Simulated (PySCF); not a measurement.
C2H4N (SMILES CC#[NH+]), charge +1, singlet, at a GFN2-xTB geometry. The CASSCF starts with only one of the two degenerate highest occupied π orbitals in its active space and the other kept doubly occupied, so it doesn't treat the two π bonds alike.

The PySCF input:
```python
from pyscf import gto, scf, mcscf
import numpy

mol = gto.M(
    atom='''
C     0.00334141    0.00125523   -1.23755640
C    -0.00040118   -0.00015071    0.14858327
N    -0.00350170   -0.00131545    1.29692576
H     0.00839961    1.03012222   -1.61351707
H     0.89303023   -0.51610608   -1.61269688
H    -0.88835179   -0.50910325   -1.61749951
H    -0.00620750   -0.00233191    2.29907192
''',
    basis='6-31g*',
    charge=1,
    verbose=4,
)

mf = scf.RHF(mol)
mf.kernel()
mc = mcscf.CASSCF(mf, 4, 2)
mc.fix_spin_(ss=0.0)
mc = mc.newton()
mc.kernel()
occ = numpy.linalg.eigvalsh(mc.fcisolver.make_rdm1(mc.ci, mc.ncas, mc.nelecas))[::-1]
ss = mc.fcisolver.spin_square(mc.ci, mc.ncas, mc.nelecas)[0]
print('natural occupations', occ.round(4), ' <S^2>', round(ss, 4))
```

What is the computed number of basis functions (CASSCF(2,4)/6-31G* run with PySCF)?

50

Give the nuclear repulsion energy at the level CASSCF(2,4)/6-31G*.

66.1817 Eh

Give the total energy at the level CASSCF(2,4)/6-31G*.

-132.2600 Eh

Predict the SCF-reference Mulliken (on the basis functions themselves) charges in atom order from CASSCF(2,4)/6-31G*.

C1 -0.64, C2 0.78, N3 -0.62, H4 0.32, H5 0.32, H6 0.32, H7 0.51

Give the SCF-reference HOMO-LUMO gap at the level CASSCF(2,4)/6-31G*.

18.40 eV
